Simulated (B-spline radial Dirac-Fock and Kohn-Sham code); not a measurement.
Magnetic form factor of the 5f shell of Bk¹⁶⁺

System: berkelium as Bk¹⁶⁺, configuration [Xe] 4f14 5d10 5f1 6s2.

The run's input, task.json:

```json
{"items": [{
  "Z": 97,
  "q": 16,
  "cfg": [[1, 0, 2], [2, 0, 2], [2, 1, 6], [3, 0, 2], [3, 1, 6], [3, 2, 10], [4, 0, 2], [4, 1, 6], [4, 2, 10], [4, 3, 14], [5, 0, 2], [5, 1, 6], [5, 2, 10], [5, 3, 1], [6, 0, 2]],
  "A": 247,
  "rrms": 5.8153,
  "do": ["scatter"],
  "s": [0.0, 0.04, 0.05, 0.07, 0.08, 0.1, 0.12, 0.14, 0.17, 0.21, 0.25, 0.3, 0.37, 0.45, 0.54, 0.66, 0.8, 0.96, 1.17, 1.42, 1.72, 2.08, 2.52],
  "pz": [0, 0.1, 0.2, 0.3, 0.4, 0.5, 0.6, 0.8, 1.0, 1.2, 1.4, 1.6, 1.8, 2.0, 2.5, 3.0, 4.0, 5.0, 7.0, 10.0, 15.0, 20.0, 30.0, 40.0, 60.0, 100.0],
  "hv_scatter": [1000, 5000, 8047.8, 17479.3, 20000, 50000, 200000, 1000000]
}]}
```

Command: `python xray_run.py task.json out`

Calculated with a radial atomic solver, using Dirac-Fock orbitals of the configuration average with a finite nucleus. ⟨j_K⟩ is the integral of the 5f radial density with the spherical Bessel function j_K(4πsr), s = sin θ/λ.

Hund's rules give S = 1/2, L = 3, J = 5/2 for 5f1, so g = 0.857, and the dipole approximation is F = ⟨j0⟩ + C₂⟨j2⟩ with C₂ = (2 − g)/g = 1.333.

| s (Å⁻¹) | ⟨j0⟩ | ⟨j2⟩ | ⟨j4⟩ | ⟨j6⟩ | F (dipole) |
| --- | --- | --- | --- | --- | --- |
| 0 | 1.0000 | 0.0000 | 0.0000 | 0.0000 | 1.0000 |
| 0.04 | 0.9895 | 0.0042 | 0.0000 | 0.0000 | 0.9951 |
| 0.05 | 0.9837 | 0.0065 | 0.0000 | 0.0000 | 0.9924 |
| 0.07 | 0.9682 | 0.0126 | 0.0001 | 0.0000 | 0.9851 |
| 0.08 | 0.9587 | 0.0164 | 0.0001 | 0.0000 | 0.9806 |
| 0.1 | 0.9362 | 0.0252 | 0.0002 | 0.0000 | 0.9698 |
| 0.12 | 0.9092 | 0.0356 | 0.0005 | 0.0000 | 0.9568 |
| 0.14 | 0.8783 | 0.0475 | 0.0009 | 0.0000 | 0.9416 |
| 0.17 | 0.8253 | 0.0673 | 0.0019 | 0.0000 | 0.9151 |
| 0.21 | 0.7448 | 0.0964 | 0.0041 | 0.0001 | 0.8733 |
| 0.25 | 0.6565 | 0.1266 | 0.0077 | 0.0003 | 0.8253 |
| 0.3 | 0.5414 | 0.1627 | 0.0144 | 0.0007 | 0.7584 |
| 0.37 | 0.3841 | 0.2043 | 0.0283 | 0.0022 | 0.6565 |
| 0.45 | 0.2275 | 0.2319 | 0.0494 | 0.0058 | 0.5368 |
| 0.54 | 0.0963 | 0.2343 | 0.0761 | 0.0130 | 0.4087 |
| 0.66 | -0.0008 | 0.1989 | 0.1074 | 0.0279 | 0.2644 |
| 0.8 | -0.0294 | 0.1311 | 0.1257 | 0.0493 | 0.1454 |
| 0.96 | -0.0089 | 0.0590 | 0.1187 | 0.0703 | 0.0698 |
| 1.17 | 0.0271 | 0.0057 | 0.0822 | 0.0809 | 0.0347 |
| 1.42 | 0.0415 | -0.0066 | 0.0361 | 0.0686 | 0.0327 |

Radial moments of the shell: ⟨r²⟩ = 0.8921, ⟨r⁴⟩ = 1.192, ⟨r⁶⟩ = 2.199 in powers of bohr.
